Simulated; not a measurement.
Reactions of F$_{3}$GeH$_{3}$Si, SMILES `F[Si](F)(F)[GeH3]`.

Program: an electronic-structure code. Geometries: PBE0-D4/def2-TZVP. ΔE: electronic, gas phase. CCSD(T)/CBS is the MP2 limit (def2-TZVPP, def2-QZVPP) plus CCSD(T) − MP2 in def2-TZVPP, frozen cores. This one scheme is used for every species. For Ge outer-core shells are correlated without core-valence functions, which leaves a few kJ/mol of doubt a bond. Scalar relativity is left out up to krypton. One conformer a species, not always the lowest.

Task: Order these by ΔE at CCSD(T)/CBS, lowest first. (An estimate is asked.)
A. `F[Si](F)(F)[GeH3]` + CH₃OH → `C[O][GeH3]` + `F[SiH](F)F`
B. `F[Si](F)(F)[GeH3]` + `O[Si](F)(Cl)Cl` → `F[Si](Cl)(Cl)[O][GeH3]` + `F[SiH](F)F`
C. `F[Si](F)(F)[GeH3]` + `CN[SiH2]F` → `C[N]([GeH3])[SiH2]F` + `F[SiH](F)F`
D. `F[Si](F)(F)[GeH3]` + H₂O → `O[Si](F)(F)F` + GeH₄
E. `F[Si](F)(F)[GeH3]` + `CC(C)(C)N` → `CC(C)(C)N[Si](F)(F)F` + GeH₄
F. `F[Si](F)(F)[GeH3]` + `C1=CN1` → `[GeH3][N]1C=C1` + `F[SiH](F)F`

Result: D (-1.10 eV), E (-0.74 eV), B (-0.42 eV), A (-0.17 eV), C (-0.05 eV), F (+0.19 eV).

Largest T1 diagnostic: 0.013, for `[GeH3][N]1C=C1`.

Wall times of runs on species here: PBE0-D4/def2-TZVP vibrational analysis (14 runs), 0.8 s to 5.1 min each. They ran on 2 to 4 threads of various AMD EPYC and Arm Neoverse processors (where recorded), plus one NVIDIA H100 GPU for 2 of the runs. Some shared hosts and GPUs; development build.
